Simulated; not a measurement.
Species: Fr3+. Configuration: [Xe] 4f14 5d10 6s1 6p4 6d1 (not the ground configuration). Calculated with a radial shooting solver on a logarithmic mesh with Libxc functionals: scalar-relativistic Kohn-Sham, PBE, spin-polarised, spherical densities, point nucleus; open shells are filled with parallel spins first (spin-orbit coupling, left out, can overturn this in heavy ions).

Normalised radial functions P(r) = r R(r), r in bohr:

```
   r/bohr * 7s up (the largest magnitude, 0.627, reaches the edge; | marks zero)
 0.001469                             |*
 0.002023                             | *
 0.002764                             | *
 0.003776                             | *
 0.005158                             | *
 0.007047                             | *
 0.009627                             | *
  0.01315                             |*
  0.01811                             *
  0.02474                           * |
   0.0338                          *  |
  0.04618                          *  |
  0.06309                            *|
  0.08619                             |  *
   0.1177                             |    *
   0.1622                             | *
   0.2215                        *    |
   0.3026                      *      |
   0.4135                             | *
   0.5648                             |         *
   0.7717                             |    *
    1.054                  *          |
    1.452              *              |
    1.983                             |*
     2.71                             |                     *
    3.702                             |                          *
    5.057                             |              *
    6.909                             |   *
    9.438                             *
```

7s up (empty): eigenvalue -20.642 eV, 6 radial nodes at r = 0.0169, 0.0689, 0.177, 0.391, 0.850, 1.96 bohr, <r> = 3.57 bohr, 90 % of the charge inside 5.01 bohr.

Timing: the calculation behind this took 0.42 s of wall time on one thread (processor not recorded).
